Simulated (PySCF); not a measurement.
Precursor series Mo Cl-CH3. Gas-phase values, no solvent. One relaxed conformer stands for each flexible species; it need not be the lowest.

Level of theory: PBE-D3(BJ)/def2-TZVP // PBE-D3(BJ)/def2-SVP (PySCF). All candidates: neutral, multiplicity 1. 

| Quantity | Value |
|---|---|
| dipole moment | 0.00 D |
| HOMO | -7.84 eV |
| LUMO | -6.29 eV |

Task: Name which member has these values.
A. [Mo(CH3)6]
B. [Mo(Cl)2(CH3)4]
C. [Mo(Cl)5(CH3)]
D. [Mo(Cl)6]

Result: D, [Mo(Cl)6]. The others give [Mo(CH3)6]: 1.49 D, -5.86 eV, -3.02 eV; [Mo(Cl)5(CH3)]: 1.79 D, -6.80 eV, -5.87 eV; [Mo(Cl)2(CH3)4]: 1.04 D, -6.22 eV, -4.86 eV
